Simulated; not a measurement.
Computed with an electronic-structure code on PBE0-D4/def2-TZVP structures; ΔE is electronic, products minus reactants. CBS: MP2 limit from def2 TZ/QZ plus the TZ coupled-cluster correction, frozen cores. Elements past krypton have def2 core potentials. For In outer-core shells are correlated without core-valence functions, which leaves a few kJ/mol of doubt a bond. Each species was taken in one conformer, which may not be the lowest.

Reaction (formal exchange of groups at the In–S bond): `[SH][In]([SH])[SH]` + `CC(=N)S` → `[CH3][In]([SH])[SH]` + `N=C(S)S`

```tsv
species	CCSD(T)/CBS(def2) energy (Eh)
`[SH][In]([SH])[SH]`	-1385.05030
`CC(=N)S`	-531.57601
`[CH3][In]([SH])[SH]`	-1026.49942
`N=C(S)S`	-890.08148
```

Work out ΔE.

ΔE = (-1026.49942) + (-890.08148) − (-1385.05030) − (-531.57601) = 0.04541 Eh = +1.24 eV.

Largest T1 diagnostic among the species: 0.014.

From BLYP to BHLYP (50 % exact exchange), in def2-TZVPP and without D4, ΔE moves by +0.17 eV. At CCSD(T), def2-SVP lies +0.13 eV from the extrapolated value and def2-TZVPP −0.01 eV.

Wall-clock times of runs on species here (7 to 9 atoms): CCSD(T)/def2-SVP single point (4 runs), 1.2 to 4.4 s each; PBE0-D4/def2-TZVP vibrational analysis (4 runs), 47 s to 2.8 min each. They ran on 2 to 4 threads of various AMD EPYC, Arm Neoverse and Intel Xeon processors. The hosts were shared with other jobs. The program was a development build.
